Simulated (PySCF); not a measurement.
NICS in rings of unrelated molecules.

NICS is the negative of the GIAO shielding at a point without a nucleus: at the ring centre (0) and 1 Å above and below it (1); zz is the component along the ring normal. Level: GIAO PBE0/pcSseg-1 (PySCF, non-relativistic, gas phase) on the GFN2-xTB geometries, one conformer each. Atom numbers follow the mapped SMILES.

Task: Order these rings by mean NICS(1)zz, lowest (most negative) first (ppm).
A. ring P4–C5–C6–C8–C9 in `[CH3:1][CH2:2][CH2:3][P:4]1[CH:5]=[C:6]([SiH3:7])[CH2:8][CH2:9]1`
B. ring C2–C3–P4 in `[CH3:1][C:2]1=[CH:3][P:4]1[CH2:5][Si:6]([CH3:7])([CH3:8])[CH3:9]`
C. ring C3–C4–C5–C6–C7 in `[SiH3:1][CH2:2][c:3]1[cH:4][cH:5][cH-:6][cH:7]1` (charge -1)
D. ring Si3–Si4–C5–C6–C7 in `[N:1]#[C:2][Si@@H:3]1[SiH2:4][CH2:5][CH2:6][C@H:7]1[F:8]`
E. ring C3–C4–Si5–Si6–C7 in `[N:1]#[C:2][C@@H:3]1[CH2:4][SiH2:5][SiH2:6][C@H:7]1[F:8]`

Result: C (-30.6), B (-16.7), A (-4.5), E (-3.4), D (-1.6).

```
                        SMILES                                                     ring  NICS(0)  NICS(1)  NICS(1)zz   HOMA  rms pucker (Å)  ring atoms with four or more neighbours
            [SiH3]Cc1cc[cH-]c1         5-membered carbocycle; formal bonds all aromatic    -13.8    -11.4      -30.6   0.99            0.00                                        0
           CC1=CP1C[Si](C)(C)C  3-membered ring with P; formal bonds 1 double, 2 single    -25.2     -7.7      -16.7  -1.09            0.00                                        0
           CCCP1C=C([SiH3])CC1  5-membered ring with P; formal bonds 1 double, 4 single     -2.3     -3.4       -4.5      –            0.09                                        2
N#C[C@@H]1C[SiH2][SiH2][C@H]1F       5-membered ring with 2 Si; formal bonds all single     -3.9     -3.7       -3.4      –            0.20                                        5
    N#C[Si@@H]1[SiH2]CC[C@H]1F       5-membered ring with 2 Si; formal bonds all single     -3.3     -3.5       -1.6      –            0.20                                        5
```

NICS(0) gives another order. The isotropic NICS(1) gives another order. HOMA uses Krygowski's 1993 parameters; it is left out where a ring has a four-coordinate atom, a triple bond, no multiple bond or a kind of bond without parameters. NICS(1) and NICS(1)zz are means over the two faces.

Time and hardware: 5 timed runs behind this (PBE0/pcSseg-1 NMR shielding; inputs of 16 to 24 atoms) took 17 s to 3.5 min of wall time each (median 50 s), on one thread of Intel Xeon Platinum 8488C (where recorded). Some hosts were shared with other jobs.
